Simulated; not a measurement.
**Energy profile**

The step: C₂H₈BNS ([CH3][N]([CH3])[BH][SH]) → C₂H₆BN ([CH3][N]1[BH][CH2]1) + H₂S; bonds formed: B1–C5, S2–H6; bonds broken: B1–S2, C5–H6 (atoms numbered as in the saddle structure below).

```xyz
13
angstrom
B 0.2530 0.7962 0.6495
S 1.6210 -0.7240 1.2483
N -0.8507 0.3448 -0.1321
C -1.4812 -0.9380 -0.2556
C 0.2461 0.7446 -0.9804
H 1.5585 0.2042 0.0638
H 0.3946 1.6901 1.4213
H 2.3936 0.1234 1.9434
H -2.0798 -1.1341 0.6362
H -0.7626 -1.7648 -0.3702
H -2.1479 -0.9522 -1.1222
H 0.7304 -0.0540 -1.5522
H 0.1249 1.6638 -1.5498
```

Electronic energies by CCSD(T) at an estimated basis limit (MP2 extrapolated from triple and quadruple zeta, plus CCSD(T) − MP2 in triple zeta), on PBE0-D4/def2-TZVP structures; C2H8BNS, singlet; no counterpoise correction. Program: an electronic-structure code. Basis: def2-TZVPP and def2-QZVPP. Cores are frozen in the correlated methods. Extrapolation: Hartree–Fock as exp(−7.88 √X), correlation as X^−2.97.

Problem. Give the profile in kJ/mol, counted from the start structure. (An estimate is asked for; the value comes from the calculation.)

Solution. The calculation gives:
```tsv
point	kJ/mol
start structure	0.0
saddle	348.1
end structure	263.9
separated: C2H6BN (linked as [CH3][N]1[BH][CH2]1; B1, N3, C4, C5, H7, H9, H10, H11, H12, H13; singlet) + H2S (S2, H6, H8; singlet)	272.6
```

T1 diagnostic: at most 0.014.

For scale, one of the runs: CCSD(T)/def2-TZVPP, 278 basis functions, launched by `dft run in.yaml --threads 8 --pin off --events-out ev --progress --plain --max-ram 19148MiB`. The run took 94 s on 8 CPU threads of a Oxide Virtual Turin-like (shared host), with 7.9 GiB of host memory at its peak.
